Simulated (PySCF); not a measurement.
Lowest triplet excitation (TDA) (eV) of eight silicon and germanium compounds: TDA-PBE beside TDA-B3LYP, computed with PySCF for isolated molecules in the bases named; differences from unrounded values. The eight are the first of their class met in an unordered collection, after screening for sound electronic states; none was chosen by its value. Each molecule has one DFT geometry for both levels.

| molecule | basis | TDA-B3LYP | TDA-PBE | difference |
|---|---|---|---|---|
| CH5FOSi2, SMILES F[Si@H]1CO[SiH2]1 | def2-SVPD | 5.11 | 4.68 | -0.43 |
| C4H8Si2, SMILES [SiH3]C1=CC=C[SiH2]1 | def2-SVPD | 2.58 | 2.59 | 0.01 |
| CH5F2NSi, SMILES CN[SiH](F)F | def2-SVPD | 6.18 | 5.75 | -0.44 |
| C₅H₁₂Si, SMILES C[C@H]1CC[Si@@H]1C | def2-SVPD | 6.41 | 5.98 | -0.43 |
| C2H12N2Si2, SMILES N(C)([SiH3])[Si@H](N)C | def2-SVPD | 5.61 | 4.99 | -0.62 |
| C2H10Si2, SMILES CC[SiH2][SiH3] | def2-SVPD | 6.18 | 5.85 | -0.33 |
| CH₃Cl₂NSi₂, SMILES Cl[Si]1(Cl)N=C[SiH2]1 | def2-SVPD | 2.99 | 2.82 | -0.17 |
| Si(F)(H)(SiH3)2 (FH7Si3), SMILES [SiH3][SiH]([SiH3])F | def2-SVPD | 5.03 | 4.70 | -0.33 |

TDA-PBE lies below TDA-B3LYP in 7 and above it in 1 of the eight; the mean signed difference is -0.34 and the largest -0.62 eV.
